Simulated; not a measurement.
The cluster B4H4⁻. The state is a doublet with charge -1. Geometry relaxed at r2SCAN-D4/def2-TZVPD.

Cartesian coordinates in Å:
```
B 0.502 0.598 -0.695
B 0.220 -1.005 0.184
B 0.243 0.456 0.909
B -0.965 -0.048 -0.398
H -2.119 -0.037 -0.743
H 0.389 1.010 1.967
H 1.157 1.176 -1.523
H 0.573 -2.150 0.300
```

The relaxation made no stability test and no search for a lower SCF solution. The structure comes from a short search, and lower isomers may exist.

(1) Estimate the harmonic wavenumbers at UKS r2SCAN-D4/def2-TZVPD (unscaled). Is this a minimum?

## Answers

(1) 459, 517, 518, 590, 590, 654, 728, 756, 761, 761, 840, 948, 948, 1084, 2516, 2522, 2522, 2561 cm⁻¹. Yes, no mode is imaginary beyond noise. Zero-point energy 121.3 kJ/mol. It took 1.8 min on 4 threads of Arm Neoverse V1 on a shared host.
